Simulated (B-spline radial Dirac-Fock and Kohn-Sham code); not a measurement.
Internal conversion coefficients of Th at 1920 keV

Z = 90 (thorium), transition energy 1920 keV. Level of theory: a Dirac-Hartree-Slater potential of the neutral atom with a Latter tail (no hole, which puts coefficients of high multipoles low close above an edge), finite nucleus with surface currents; a radial atomic solver. Subshells that would emit electrons below 1 keV are left out, and so is internal pair formation.

```
subshell  electron energy (keV)        E1        E2        E3        M2        M3
       K                1810.35  0.000951   0.00241   0.00475    0.0115    0.0184
      L1                1899.53  0.000138  0.000373  0.000795   0.00195   0.00332
      L2                1900.31  9.66e-06  6.15e-05  0.000226  0.000241  0.000518
      L3                1903.70  4.99e-06  1.04e-05  2.12e-05  1.30e-05  4.71e-05
      M1                1914.82  3.19e-05  8.76e-05  0.000189  0.000465  0.000800
      M2                1915.17  2.55e-06  1.64e-05  6.09e-05  6.47e-05  0.000140
      M3                1915.95  1.38e-06  2.89e-06  5.96e-06  3.66e-06  1.36e-05
      M4                1916.51  5.37e-09  1.85e-08  5.03e-08  3.11e-08  1.82e-07
      M5                1916.67  1.52e-08  2.17e-08  3.51e-08  1.93e-08  2.98e-08
   total                          0.00115   0.00300   0.00614    0.0144    0.0236
```

Question: For a pure E3 transition, what fraction of decays emits a photon?

Answer: 1/(1 + α) = 0.994 with the total α = 0.00614; the total includes the outer subshells that are not listed, and pair formation is not counted.

Values without a named source are computed, but for edge energies of neutral atoms, which are taken from tables.
